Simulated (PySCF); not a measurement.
**Finite-field polarisability of Si⁺ (silicon, charge +1)**

[Ne] 3s2 3p1, 2P determinant. Computed with PySCF 2.14 in x2c-QZVPPall with one added diffuse shell each of s, p, d, f type (10s7p5d3f1g, 86 functions), with scalar relativity by spin-free X2C-1e. Frozen: [Ne]. Energy changes in a uniform field (μhartree):

```json
{"axis": "x", "F (au)": "0.0032", "HF": "-97.567", "MP2": "-94.934", "CCSD": "-93.715", "CCSD(T)": "-93.653"}
{"axis": "x", "F (au)": "0.0064", "HF": "-390.342", "MP2": "-379.822", "CCSD": "-374.939", "CCSD(T)": "-374.692"}
{"axis": "y", "F (au)": "0.0031", "HF": "-97.720", "MP2": "-95.336", "CCSD": "-93.612", "CCSD(T)": "-93.577"}
{"axis": "y", "F (au)": "0.0062", "HF": "-391.167", "MP2": "-381.631", "CCSD": "-374.725", "CCSD(T)": "-374.588"}
```

By symmetry the remaining axis equals x.

Task: Derive α along x at CCSD(T) from the two fields.

Result: With ΔE = −αF²/2 − γF⁴/24, α = −(16 ΔE(F) − ΔE(2F))/(6F²) = 18.29 bohr³.

Task: And the mean polarisability at each level?

Result: The components xx, yy, zz at CCSD(T) are 18.29, 19.47, 18.29, the third axis being equal by symmetry to one of the two computed. Means: HF 19.48, MP2 18.97, CCSD 18.69, CCSD(T) 18.68 bohr³.
